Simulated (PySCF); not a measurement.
**Levels of Hs(103+) from EOM-EA-GCCSD**

Reference: closed-shell Hs(104+), [He] 2s2; one electron is added. Calculated with PySCF 2.14, two-component X2C-1e with screened spin-orbit coupling, an even-tempered Gaussian basis (16 s from 31 bohr⁻², ratio 2.6; 14 p from 40 bohr⁻², ratio 2.6; 7 d from 41 bohr⁻², ratio 2.8; 4 f from 760 bohr⁻², ratio 2.8); frozen nothing; the 26 highest virtual spinors dropped; of the others 56 kept and the rest restored at second order. No Breit or QED terms. Binding energies in eV.

```json
{"level": "2p1/2", "Koopmans": "48158.7", "second order": "48156.8", "EOM-CCSD": "48151.0"}
{"level": "2p3/2", "Koopmans": "38790.4", "second order": "38792.0", "EOM-CCSD": "38792.0"}
```

For comparison, the ionisation energy of Hs(103+) is 48100 ± 500 eV (theoretical estimate listed by NIST; NIST Atomic Spectra Database, ionization energies).

Only part of the computed levels is shown.
